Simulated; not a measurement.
Input (CAM-B3LYP/def2-TZVPD):

Input:
```yaml
crystal:
  periodic: [false, false, false]
  atoms:
    - {symbol: Nb, position_ang: [0.23377099, -0.07053266, 0.29820015]}
    - {symbol: O, position_ang: [1.81205364, -0.68853535, -0.16210776]}
    - {symbol: O, position_ang: [-0.49777101, -1.04272266, 1.56488074]}
    - {symbol: Cl, position_ang: [-1.18228658, 0.98481784, -1.37931706]}
basis:
  gaussian:
    orbitals: def2-TZVPD
hamiltonian:
  xc: {name: CAM-B3LYP}
total_charge: -1
magnetization: {spin_polarized: true, initial_magnetization: 1}
output: {forces: true}
```

Output:

```
Functional definition: CAM-B3LYP
integrals: 0.11 GiB planned
1019 factors; their error is unknown
integrals: 0.14 GiB planned
261 factors; integrals over basis functions are off by at most 3.8e-5 eV
mean field: 1.18 GiB planned
mean field evaluation 1: about -18163.5970 eV, gradient 5.0e1 eV
mean field evaluation 2: about -18021.1592 eV, gradient 2.0e2 eV
mean field evaluation 4: about -18173.5372 eV, gradient 4.4e0 eV
mean field evaluation 8: about -18173.6401 eV, gradient 2.0e-1 eV
mean field evaluation 16: about -18173.6878 eV, gradient 3.4e-3 eV
mean field evaluation 32: about -18173.6878 eV, gradient 3.3e-5 eV
mean field -18173.68783182 eV, -667.8707092515 hartree, gradient 3.3e-5 eV, S^2 0.754009; 2 other end points of the search recorded, 0 dependent functions left out
the calculation of the forces begins
reference -18173.68794943 eV, -667.8707135734 hartree; 24, 23 occupied and 142, 143 virtual orbitals, 1019 factors
Total energy: -18173.68794943 eV, -667.8707135734 hartree
Atom 0 at     0.233771    -0.070533     0.298200 Å, force     0.171735    -0.503616     0.126407 eV/Å
Atom 1 at     1.812054    -0.688535    -0.162108 Å, force    -0.393301     0.222654     0.099454 eV/Å
Atom 2 at    -0.497771    -1.042723     1.564881 Å, force     0.154581     0.306666    -0.310181 eV/Å
Atom 3 at    -1.182287     0.984818    -1.379317 Å, force     0.066986    -0.025705     0.084321 eV/Å
Dipole moment:    -0.214782     0.445503    -0.195901 e Å
```

The spin state was set by rule; other spins were not relaxed.
